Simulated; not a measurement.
C₃H₁₅Al₃O₃⁻, that is (H2Al-mu-OMe)3 with one electron more. The state is a doublet with charge -1. Geometry PBE-D4/def2-SVP, that of the neutral singlet; atoms count from 1.

```xyz
24

Al   -0.5076    1.5941   -0.8746
H    -1.3015    2.0540   -2.1871
H     0.0778    2.6072    0.2162
O     0.8535    0.4163   -1.3962
C     0.8446   -0.1498   -2.7279
Al    2.1670   -0.1766   -0.1752
H     2.9457   -1.3688   -0.9027
H     2.9046    1.0551    0.5290
O     0.9128   -0.8182    1.0786
C     1.2210   -0.7200    2.4816
Al   -0.7914   -1.3432    0.4939
H    -0.5924   -2.2019   -0.8403
H    -1.6004   -1.8618    1.7784
O    -1.5386    0.3269    0.0679
C    -2.7604    0.7963    0.6601
H     0.0491    0.3416   -3.3220
H     1.8230    0.0233   -3.2185
H     0.6432   -1.2386   -2.6729
H     2.0172   -1.4451    2.7511
H     1.5653    0.3063    2.7247
H     0.3142   -0.9549    3.0741
H    -3.1182    0.0609    1.4083
H    -3.5387    0.9292   -0.1201
H    -2.5897    1.7675    1.1737
```

The highest occupied level of the charge -1 doublet lies above zero (up to 2.41 eV). By energy differences it is unbound by 1.17 eV (vertical, to the charge 0 singlet, at PBE0-D4/def2-TZVP) and held by the finite basis.

(1) Estimate the Mulliken populations from the PBE0/def2-TZVP orbitals of the program.

(2) Where does the spin sit?

(3) And the Mayer bond orders between bonded heavy atoms (over 0.3)?

Results:

(1) 
```csv
atom,charge (e),spin (α − β)
Al1,-0.25,0.67
H2,-0.15,-0.02
H3,-0.13,-0.03
O4,-0.19,-0.06
C5,-0.06,-0.12
Al6,-0.14,0.52
H7,-0.14,-0.02
H8,-0.12,-0.02
O9,-0.26,0.00
C10,-0.10,-0.12
Al11,0.24,0.08
H12,-0.16,0.00
H13,-0.16,0.00
O14,-0.25,0.00
C15,0.07,-0.30
H16,0.12,0.01
H17,0.08,0.05
H18,0.12,0.01
H19,0.06,0.07
H20,0.13,0.01
H21,0.12,0.02
H22,0.09,0.05
H23,0.04,0.09
H24,0.03,0.11
```
Mulliken values and Mayer orders depend strongly on the basis.

(2) Summed by element: Al 1.27, H 0.32, O -0.06, C -0.54, of 1 unpaired in all. Largest on single atoms: Al1 0.67, Al6 0.52, C15 -0.30.

(3) Al1–O4 0.61 (1.87 Å); Al1–O14 0.66 (1.89 Å); O4–C5 0.95 (1.45 Å); O4–Al6 0.62 (1.89 Å); Al6–O9 0.67 (1.89 Å); O9–C10 0.93 (1.44 Å); O9–Al11 0.73 (1.88 Å); Al11–O14 0.74 (1.88 Å); O14–C15 0.95 (1.44 Å). Values over 0.3 also appear between atoms too far apart for a bond (Al1–Al6 0.59 at 3.28 Å); they arise where an orbital or an unpaired electron spreads over both atoms.
